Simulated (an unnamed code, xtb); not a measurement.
**Two structures of CH4BrGaSi**

We compare I, a singlet given by its coordinates, with II, `[Ga][CH2][SiH2]Br`, a singlet. Both are isolated molecules in the gas phase, relaxed with BLYP-D3(BJ)/def2-SVP; the shapes shown needn't be the lowest conformers.

I (Å):

```xyz
8

C    -0.9224    0.1641    0.0729
Br   -0.4513    3.2714    1.4372
Ga    1.6540    1.7717    2.8481
Si    0.5716    1.2940    0.4646
H    -1.6597    0.6702   -0.5818
H    -0.5578   -0.7447   -0.4524
H    -1.4337   -0.1586    1.0013
H     1.0393    1.8516   -0.8652
```

Close contacts (Å): C1–Si4 1.91, Br2–Ga3 2.94, Br2–Si4 2.43, Ga3–Si4 2.66, C1–H5 1.11, C1–H6 1.11, C1–H7 1.11, Si4–H8 1.52.

II (Å):

```xyz
8

C    -0.3939   -0.3574   -0.4991
Br   -2.6314   -0.5643    2.1592
Ga    0.5670    0.5376   -2.1452
Si   -1.7213    0.5857    0.4053
H     0.4269   -0.6217    0.2073
H    -0.8129   -1.3129   -0.8916
H    -2.8624    0.9181   -0.5096
H    -1.1776    1.8592    0.9819
```

Problem. Which of the two would you expect CCSD(T)/def2-SVP + ΔMP2/def2-TZVPP electronic energies to favour?

Solution. Too close to call at this level: CCSD(T)/def2-SVP + ΔMP2/def2-TZVPP gives E(II) − E(I) = +0.011 eV.

Level by level:

```json
{"level": "BLYP-D3(BJ)/def2-SVP", "geometry": "BLYP-D3(BJ)/def2-SVP", "E(II) − E(I) (eV)": "+0.259", "departure from the last row (eV)": "+0.248", "job, with rough time for the two": "optimisation, 41 s"}
{"level": "HF/def2-SVP", "geometry": "BLYP-D3(BJ)/def2-SVP", "E(II) − E(I) (eV)": "−0.086", "departure from the last row (eV)": "−0.097", "job, with rough time for the two": "part of the CCSD(T) run"}
{"level": "MP2/def2-SVP", "geometry": "BLYP-D3(BJ)/def2-SVP", "E(II) − E(I) (eV)": "−0.032", "departure from the last row (eV)": "−0.043", "job, with rough time for the two": "part of the CCSD(T) run"}
{"level": "CCSD(T)/def2-SVP", "geometry": "BLYP-D3(BJ)/def2-SVP", "E(II) − E(I) (eV)": "+0.043", "departure from the last row (eV)": "+0.031", "job, with rough time for the two": "single point"}
{"level": "CCSD(T)/def2-SVP + ΔMP2/def2-TZVPP", "geometry": "BLYP-D3(BJ)/def2-SVP", "E(II) − E(I) (eV)": "+0.011", "departure from the last row (eV)": "", "job, with rough time for the two": "single point, 56 s"}
```

The largest departure from CCSD(T)/def2-SVP + ΔMP2/def2-TZVPP is that of BLYP-D3(BJ)/def2-SVP, 0.248 eV. Levels run at GFN2-xTB geometries aren't shown. The last row adds to CCSD(T) the change of the MP2 difference between the two basis sets, here −0.031 eV.

With harmonic frequencies from BLYP-D3(BJ)/def2-SVP (ideal gas, rigid rotor, one conformer each, 298.15 K, 1 atm): on the last row, ΔE + ΔZPE = −0.053 eV. A mode under 50 cm⁻¹ makes harmonic enthalpies and free energies unreliable, so none is given.

The correlated steps freeze 24 core orbitals; the filled d shell of Br and Ga is correlated, in a basis made for valence electrons. Programs: unnamed code; the last row on 2 threads of AMD EPYC 7R43 64-Core Processor (Zen 3) on a shared host.
